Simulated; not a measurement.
A geometry optimisation was started from the structure below. Al(Me)F2, multiplicity 3.

```xyz
7

Al     0.8575     0.6384     0.0259
C     -0.7431    -0.5436    -0.0151
H     -0.5609    -1.4572    -0.6486
H     -1.6239    -0.0889    -0.4260
H     -0.9585    -0.9317     0.9332
F      0.7581     2.2005    -0.4798
F      2.2709     0.1825     0.6105
```
Charge 0, spin multiplicity 3.

Method: PBE0/def2-TZVP, unrestricted as run.

After 38 energy evaluations the energy has fallen by 75.9 kcal/mol and it ends as a complex of CH3 + AlF2 (closest contact H4···F6 2.7 Å), SMILES [CH3].[F][Al][F]. Against the intended bonding: No longer counted as bonds: Al1–C2 (1.99 → 2.80 Å). The end point (Cs): minimum of the loosely bound pieces.

Final geometry:
```xyz
7

Al     1.4450     0.7346    -0.4456
C     -0.9001    -0.7309    -0.0188
H     -0.8243    -1.4275    -0.8440
H     -1.4953     0.1653    -0.1309
H     -0.5522    -1.0264     0.9618
F      0.4461     2.0473    -0.5955
F      1.8808     0.2375     1.0731
```

At this level the state lies 80.8 kcal/mol above the end found at multiplicity 1. At the end point <S²> = 2.00. Which piece holds the spin is not read from the run. Distances between the pieces and their soft modes are only loosely converged. Bonds are judged by distance (1.2 times the sum of covalent radii, 1.32 for bridging hydrogen, 1.5 where pieces are held stiffly; atoms across a flat four-ring of two O, N, S or halogen bridges, and doubly bridged s-block atoms, are not joined).
